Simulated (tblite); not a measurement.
Species: C5H18Si3.
Numbering: `[CH3:1][CH:2]([CH3:3])[SiH2:4][CH2:5][SiH2:6][CH2:7][SiH3:8]` (hydrogens: H9, H10, H11 on C1; H12 on C2; H13, H14, H15 on C3; H16, H17 on Si4; H18, H19 on C5; H20, H21 on Si6; H22, H23 on C7; H24, H25, H26 on Si8)

Computed with GFN2-xTB (tblite), gas phase: L-BFGS steps from a force-field or distance-geometry start until the largest atomic force falls under 0.01 eV/Å.

Step 12: E = -681.3710 eV
```
atom  x, y, z in Å  |  force x, y, z in eV/Å
C1     -3.3178   -0.4353    1.3854    0.105  -0.009  -0.144
C2     -2.7607   -0.1927   -0.0193    0.275  -0.198  -0.160
C3     -2.6412    1.3046   -0.3219   -0.066  -0.161   0.040
Si4    -1.0829   -1.1296   -0.1794    0.104   0.137  -0.031
C5      0.3750    0.0931   -0.2294    0.012  -0.118  -0.169
Si6     1.8197   -0.5523   -1.2845    0.023  -0.141   0.008
C7      3.3495   -0.7115   -0.1716    0.026   0.156   0.043
Si8     3.9332    1.0006    0.4295    0.096   0.108  -0.025
H9     -2.5264   -0.3164    2.1194   -0.058   0.253   0.133
H10    -4.1310    0.2504    1.6084   -0.047   0.001   0.055
H11    -3.6748   -1.4555    1.4928   -0.100  -0.038  -0.112
H12    -3.4432   -0.6203   -0.7643   -0.118   0.077   0.183
H13    -3.5995    1.7968   -0.1867   -0.168   0.042   0.099
H14    -2.3476    1.4779   -1.3558    0.130  -0.080   0.033
H15    -1.9226    1.7811    0.3405   -0.007   0.007  -0.002
H16    -0.8641   -2.0051    0.9750   -0.062  -0.082   0.111
H17    -1.0833   -2.0125   -1.3594   -0.107   0.130   0.001
H18     0.7307    0.3232    0.7794   -0.147   0.002  -0.186
H19     0.0322    1.0227   -0.6795    0.074   0.034   0.120
H20     1.4929   -1.8564   -1.8728    0.038  -0.053  -0.023
H21     2.0790    0.3683   -2.3999    0.034   0.019  -0.005
H22     3.1148   -1.3486    0.6800   -0.047   0.022   0.014
H23     4.1519   -1.2200   -0.7032   -0.014   0.071  -0.046
H24     3.1247    2.0829   -0.1508   -0.014  -0.054   0.057
H25     5.3085    1.2535   -0.0101    0.041  -0.060   0.051
H26     3.8617    1.1237    1.8914   -0.003  -0.066  -0.045
```

Step 13: E = -681.3878 eV
```
atom  x, y, z in Å  |  force x, y, z in eV/Å
C1     -3.3269   -0.4322    1.3870    0.065  -0.032   0.030
C2     -2.7593   -0.1907   -0.0084    0.148  -0.134  -0.103
C3     -2.6432    1.3008   -0.3181   -0.060   0.012   0.003
Si4    -1.0900   -1.1258   -0.1757    0.209   0.012  -0.042
C5      0.3767    0.0822   -0.2404    0.053  -0.042  -0.140
Si6     1.8276   -0.5582   -1.2928   -0.009  -0.104  -0.033
C7      3.3551   -0.7024   -0.1725   -0.010   0.048   0.021
Si8     3.9413    1.0044    0.4326    0.077   0.102  -0.011
H9     -2.5479   -0.3042    2.1293    0.019   0.257   0.192
H10    -4.1530    0.2372    1.6129   -0.035   0.048  -0.013
H11    -3.6740   -1.4543    1.4944   -0.102  -0.112  -0.113
H12    -3.4477   -0.6169   -0.7424   -0.154   0.019   0.025
H13    -3.6005    1.8010   -0.1958   -0.160  -0.015   0.088
H14    -2.3392    1.4615   -1.3492    0.114  -0.055  -0.048
H15    -1.9299    1.7954    0.3356    0.031  -0.033   0.066
H16    -0.8617   -2.0184    0.9660   -0.077  -0.045   0.102
H17    -1.1058   -1.9990   -1.3616   -0.100   0.109  -0.022
H18     0.7390    0.3115    0.7670   -0.163   0.013  -0.188
H19     0.0357    1.0151   -0.6879    0.089   0.007   0.129
H20     1.5021   -1.8615   -1.8847    0.046  -0.052  -0.001
H21     2.0844    0.3609   -2.4131    0.031   0.005   0.031
H22     3.1112   -1.3426    0.6756   -0.025   0.051   0.016
H23     4.1606   -1.2145   -0.6969   -0.020   0.080  -0.051
H24     3.1401    2.0914   -0.1401   -0.060  -0.015   0.023
H25     5.3149    1.2597    0.0004    0.101  -0.060   0.024
H26     3.8693    1.1223    1.8920   -0.008  -0.065   0.013
```

Step 14: E = -681.4010 eV
```
atom  x, y, z in Å  |  force x, y, z in eV/Å
C1     -3.3323   -0.4305    1.3886    0.020  -0.041   0.160
C2     -2.7556   -0.1913   -0.0018   -0.025  -0.027  -0.005
C3     -2.6457    1.2981   -0.3152   -0.027   0.124  -0.029
Si4    -1.0913   -1.1232   -0.1734    0.210  -0.108  -0.029
C5      0.3790    0.0730   -0.2516    0.077   0.029  -0.101
Si6     1.8339   -0.5646   -1.2996   -0.005  -0.048  -0.069
C7      3.3591   -0.6943   -0.1727   -0.035  -0.032  -0.007
Si8     3.9488    1.0092    0.4347    0.046   0.065   0.004
H9     -2.5642   -0.2898    2.1401    0.039   0.215   0.185
H10    -4.1694    0.2277    1.6158    0.007   0.052  -0.088
H11    -3.6752   -1.4549    1.4932   -0.059  -0.112  -0.090
H12    -3.4540   -0.6139   -0.7252   -0.136  -0.029  -0.080
H13    -3.6040    1.8036   -0.2008   -0.100  -0.085   0.061
H14    -2.3307    1.4480   -1.3446    0.072  -0.023  -0.072
H15    -1.9354    1.8051    0.3327    0.033  -0.068   0.100
H16    -0.8616   -2.0290    0.9612   -0.081  -0.001   0.072
H17    -1.1246   -1.9866   -1.3637   -0.085   0.076  -0.054
H18     0.7418    0.3030    0.7541   -0.135   0.013  -0.135
H19     0.0401    1.0100   -0.6917    0.083   0.005   0.089
H20     1.5098   -1.8666   -1.8938    0.051  -0.063   0.009
H21     2.0890    0.3553   -2.4222    0.027  -0.011   0.056
H22     3.1081   -1.3370    0.6726    0.000   0.075   0.015
H23     4.1665   -1.2087   -0.6932   -0.025   0.084  -0.044
H24     3.1503    2.0974   -0.1316   -0.090   0.023  -0.006
H25     5.3218    1.2630    0.0088    0.146  -0.055   0.003
H26     3.8747    1.1198    1.8925   -0.009  -0.060   0.057
```

**Question.** Estimate the geometry and energy of step 15. (The exact step hangs on the optimiser's Hessian estimate; all steps are aligned on step 14, rigid shifts and turns removed.)

**Answer.** E = -681.4126 eV, largest force 0.206 eV/Å
```
atom  x, y, z in Å  |  force x, y, z in eV/Å
C1     -3.3357   -0.4299    1.3924   -0.015  -0.029   0.203
C2     -2.7525   -0.1927    0.0032   -0.159   0.064   0.083
C3     -2.6481    1.2973   -0.3133    0.011   0.140  -0.041
Si4    -1.0883   -1.1227   -0.1719    0.104  -0.167  -0.011
C5      0.3824    0.0655   -0.2636    0.074   0.071  -0.056
Si6     1.8392   -0.5711   -1.3063    0.019   0.003  -0.086
C7      3.3616   -0.6874   -0.1730   -0.043  -0.062  -0.030
Si8     3.9561    1.0144    0.4363    0.014   0.019   0.012
H9     -2.5771   -0.2730    2.1524    0.017   0.137   0.135
H10    -4.1824    0.2209    1.6162    0.052   0.033  -0.141
H11    -3.6774   -1.4573    1.4898    0.009  -0.059  -0.037
H12    -3.4622   -0.6119   -0.7118   -0.069  -0.050  -0.119
H13    -3.6092    1.8035   -0.2031   -0.019  -0.135   0.021
H14    -2.3220    1.4363   -1.3417    0.014   0.015  -0.055
H15    -1.9393    1.8116    0.3323    0.011  -0.095   0.104
H16    -0.8635   -2.0378    0.9590   -0.072   0.035   0.040
H17    -1.1418   -1.9745   -1.3665   -0.063   0.031  -0.092
H18     0.7410    0.2963    0.7408   -0.072   0.009  -0.045
H19     0.0454    1.0067   -0.6929    0.060   0.024   0.017
H20     1.5172   -1.8725   -1.9010    0.052  -0.077   0.013
H21     2.0935    0.3508   -2.4283    0.027  -0.018   0.058
H22     3.1054   -1.3309    0.6706    0.022   0.086   0.016
H23     4.1707   -1.2018   -0.6913   -0.026   0.077  -0.033
H24     3.1566    2.1023   -0.1246   -0.098   0.047  -0.023
H25     5.3305    1.2643    0.0158    0.155  -0.049  -0.008
H26     3.8789    1.1163    1.8937   -0.006  -0.052   0.076
```

The energy changes by -0.0116 eV. The first-order estimate −F·Δx gives -0.0163 eV and the mean of the old and new forces, exact on a quadratic surface, -0.0117 eV. The step makes an angle of 66° with the force vector and moves no atom by more than 0.025 Å.

What follows is the cost of the whole relaxation. Time: 2.7 s. Hardware: an Arm Neoverse V1 with one thread, no GPU (shared host).
